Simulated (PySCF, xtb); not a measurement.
C3H6FNSi, SMILES NC(F)=C=C[SiH3]. One conformer was computed; it need not be the lowest.

Harmonic wavenumbers (cm⁻¹) from GFN2-xTB (xtb) at its own minimum, in rising order: 62, 85, 98, 195, 224, 332, 401, 429, 523, 534, 559, 688, 734, 775, 779, 787, 791, 841, 1019, 1178, 1205, 1425, 1484, 2062, 2233, 2257, 2301, 2973, 3424, 3495.

What does PBE-D3(BJ)/def2-SVP run with PySCF 2.14.0 give at its own minimum? (An estimate is asked for; the answer gives what the named calculation found.)

76, 80, 104, 214, 260, 332, 449, 512, 567, 591, 609, 665, 730, 798, 830, 883, 903, 915, 1052, 1160, 1284, 1414, 1552, 2011, 2145, 2153, 2183, 2993, 3426, 3561. Paired by order, the mean absolute difference is 47 cm⁻¹ and the zero-point energies are 48.5 and 49.3 kcal/mol.
